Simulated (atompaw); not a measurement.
## Pseudopotential generation for Zr (Z = 40): PAW (atompaw), PBE, scalar-relativistic.

atompaw 4.2.0.5 was run on this input:

```
Zr 40
GGA-PBE scalarrelativistic loggrid 1500 logderivrange -4 5 226
5 5 4 0 0 0
5 0 1
5 1 0
4 2 3
0 0 0
c
c
c
c
v
c
c
v
v
c
v
2
2.85 2.80 2.00 1.70
y
0.15
n
n
y
0.95
n
custom rrkj gramschmidtortho sinc
bessel
2.85
2.85
1.70
2.65
2.05
2.05
PWSCFOUT
UPFDX 0.0125d0 UPFXMIN -7.d0 UPFZMESH 40.d0
END
```

Command:

```bash
atompaw < Zr.input > Zr.log
```

Resulting log (summary file):

```
[... start of the log left out ...]
   Valence                  :     -276.54877770486723

 PAW parameters:
       lmax =            2
         rc =    2.8636148613627381
        irc =         1111
   rc_shape =    2.8150029809591417
    rc_vloc =    2.0159493007277995
    rc_core =    1.7133148391753774
   Vloc: truncated form - Vps(r)=A.sin(qr)/r for r<rc
   Projector type: RRKJ pseudization + Gram-Schmidt ortho.
   Sinc^2 compensation charge shape zeroed at   2.8150E+00

 Number of basis functions     6
 No.   n  nodes  l      Energy         Cp coeff         Occ
  1    5    4    0   -0.2824260E+00  0.1000000E+01  0.1000000E+01
  2  999    5    0    0.1500000E+00  0.4275303E-02  0.0000000E+00
  3    4    2    1   -0.2242534E+01  0.1000000E+01  0.6000000E+01
  4    5    3    1   -0.8635884E-01  0.4268708E+00  0.0000000E+00
  5    4    1    2   -0.1715229E+00  0.1000000E+01  0.3000000E+01
  6  999    2    2    0.9500000E+00 -0.1161129E-02  0.0000000E+00

 Eigenvalues of overlap operator (in the basis of projectors):
    1       -1.24333190E-01
    2        1.15166779E+00
    3        2.39810556E+00
    4        5.63503621E+00
    5        1.21110977E+01
    6        1.25098403E+01

The overlap operator has at least one negative eigenvalue!
It might be not positive definite...
Program is stopping.
This probably means that your projectors are too similar
or that your PAW basis is incomplete.
Advice: try to change your input parameters (f.i. : reference energies).
```

The run stopped because the overlap operator built from these waves and projectors is not positive definite.

The run took about 5 s on one core of a shared server CPU.
